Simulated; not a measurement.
# Eu(HCS2)3 in a box, plane waves

DFT PBE+U, spin-orbit coupling, plane waves, PAW, molecule in a box. The geometry was relaxed with Gaussian bases (r2SCAN; Eu lcecp-1-SVP with ECP52, S def2-SVP, C def2-SVP, H def2-SVP).

```yaml
crystal:
  lattice:
    - [15.31, 0.0, 0.0]
    - [0.0, 16.28, 0.0]
    - [0.0, 0.0, 11.84]
  atoms:
    - { symbol: Eu, position: [0.43128478, 0.50014558, 0.50008024], spin: 6.0, spin_axis: [0.0, 0.0, 1.0] }
    - { symbol: S, position: [0.58673285, 0.4642715, 0.62009291] }
    - { symbol: S, position: [0.58673351, 0.5360172, 0.38006757] }
    - { symbol: C, position: [0.63391313, 0.50014373, 0.50008024] }
    - { symbol: H, position: [0.70599804, 0.50014373, 0.50008024] }
    - { symbol: S, position: [0.38659634, 0.64468366, 0.62009291] }
    - { symbol: S, position: [0.32052645, 0.60881143, 0.38006757] }
    - { symbol: C, position: [0.32997191, 0.66517199, 0.50008024] }
    - { symbol: H, position: [0.29392946, 0.72388084, 0.50008024] }
    - { symbol: S, position: [0.32052449, 0.39148157, 0.62009375] }
    - { symbol: S, position: [0.38659373, 0.35560811, 0.38006841] }
    - { symbol: C, position: [0.32996865, 0.33512039, 0.50008108] }
    - { symbol: H, position: [0.29392554, 0.27641278, 0.50008108] }
basis:
  ecutwfc: 420
  ecutrho_ratio: 4
kpoints:
  mp_grid: { grid: [1, 1, 1] }
hamiltonian:
  xc: pbe
  hubbard: { sites: [{ species: Eu, l: f, u_eff: 5.0 }] }
scf:
  occupations: { method: gaussian, width: 0.01 }
output:
  forces: true
  eigenvalues: true
  populations: true
  hubbard: { sites: [{ species: Eu, l: f }] }
magnetization:
  noncollinear: true
  spin_orbit: true
```

Command:
```sh
dft run input.yaml --threads 4 --pin off --max-ram 8192MiB --backend cpu --events-out ev --progress --plain --runs-dir out
```
It took 6.4 min on 4 threads of Arm Neoverse V1, with other jobs on the host, peak memory 6.2 GiB.

**Question.** How does the SCF go?

**Answer.** 
```
SCF iter   1: F=—  HF=-14989.715379 eV  |F-HF|=—  |Δ(HF+E_count)|=         —  Δρ=7.16e-2
preconditioner: auto → Resta (q_TF=auto, 1.455 Å⁻¹)  ε∞=1.3  [insulator: Δε(μ)=0.021 eV  Ē_g=8.588 eV  σ=0.010 eV  W_gap=0.86  n_s
spin=Noncollinear: Resta preconditioning applied to the charge; magnetization (m_x, m_y, m_z) channels mix plain (no charge-respon
SCF iter   2: F=—  HF=-14980.166103 eV  |F-HF|=—  |Δ(HF+E_count)|=    9.55e0  Δρ=1.71e-2
SCF iter   3: F=—  HF=-14984.289389 eV  |F-HF|=—  |Δ(HF+E_count)|=    4.12e0  Δρ=1.28e-2
...
SCF iter  29: F=—  HF=-14989.054671 eV  |F-HF|=—  |Δ(HF+E_count)|=   3.78e-7  Δρ=3.43e-6
SCF iter  30: F=—  HF=-14989.054671 eV  |F-HF|=—  |Δ(HF+E_count)|=   3.32e-7  Δρ=8.82e-6
SCF iter  31: F=—  HF=-14989.054671 eV  |F-HF|=—  |Δ(HF+E_count)|=   5.92e-8  Δρ=2.83e-6
SCF iter  32: F=—  HF=-14989.054671 eV  |F-HF|=—  |Δ(HF+E_count)|=   1.49e-8  Δρ=1.88e-6
SCF iter  33: F=-14989.054671 eV  HF=-14989.054671 eV  |F-HF|=6.13e-9  |Δ(HF+E_count)|=   3.45e-9  Δρ=6.25e-7
```

**Question.** Which levels lie next to the highest filled one (eV, counted from it)?

**Answer.** Filled: -0.38, -0.37, -0.33, -0.32, -0.32, -0.21, -0.20, -0.09, -0.08, 0.00. Empty: 0.33, 2.50, 2.51, 2.54, 2.54, 2.80, 2.82, 4.08.

**Question.** How is the f shell of Eu1 filled?

**Answer.** Natural occupations, full = 1; spinor: 0.00, 0.00, 0.00, 0.00, 0.01, 0.01, 0.01, 0.40, 1.00, 1.00, 1.00, 1.00, 1.00, 1.00; in all 6.41 e. Spin moment (0.00, 0.00, 6.30) μB, orbital moment (0.00, 0.00, -1.14) μB.

**Question.** What forces are left at this geometry, relaxed with Gaussian bases (eV/Å)?

**Answer.** 
```
Eu   0.00  0.00  0.00
S    0.15  0.09 -0.22
S    0.15 -0.09  0.22
C   -0.03  0.00  0.00
H   -0.16  0.00  0.00
S   -0.15  0.09 -0.22
S    0.00  0.18  0.22
C    0.02 -0.03  0.00
H    0.08 -0.14  0.00
S    0.00 -0.18 -0.22
S   -0.15 -0.09  0.22
C    0.02  0.03  0.00
H    0.08  0.14  0.00
```

The open shells may stand above their lowest state.

The forces come from the other functional as well as from the basis.

No frequency check is given that shows the relaxed geometry to be a minimum. An lcecp potential fixes the number of 4f electrons, so in runs with it no electron can move into or out of that shell.
